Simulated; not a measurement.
Results of a calculation; reference values are marked as such.
Species: Ra+. Configuration: [Rn] 7s1 (the NIST ground configuration). Code: a radial shooting solver on a logarithmic mesh with Libxc functionals. Model: Dirac Kohn-Sham, BLYP, spin-unpolarised, spherical densities, finite nucleus; Fermi nuclear charge, rms radius 5.7211 fm.

Normalised radial functions P(r) = r R(r) (large component), r in bohr:

r	6p3/2
0.002045	0.0034
0.002816	0.0060
0.003879	0.0104
0.005341	0.0178
0.007356	0.0298
0.01013	0.0480
0.01395	0.0734
0.01921	0.1039
0.02646	0.1307
0.03643	0.1346
0.05017	0.0887
0.0691	-0.0199
0.09592	-0.1514
0.1321	-0.1804
0.1819	-0.0156
0.2505	0.2241
0.345	0.2206
0.4751	-0.1239
0.6542	-0.4073
0.901	-0.1875
1.241	0.3877
1.709	0.7730
2.353	0.7043
3.24	0.3875
4.463	0.1292
6.146	0.0234
8.463	0.0019
11.65	0.0001

6p3/2: eigenvalue -20.454 eV, 4 radial nodes at r = 0.0658, 0.186, 0.431, 1.01 bohr, <r> = 2.17 bohr, 90 % of the charge inside 3.15 bohr.

Cost: the run behind this took 0.16 s (wall time) on one thread (processor not recorded).
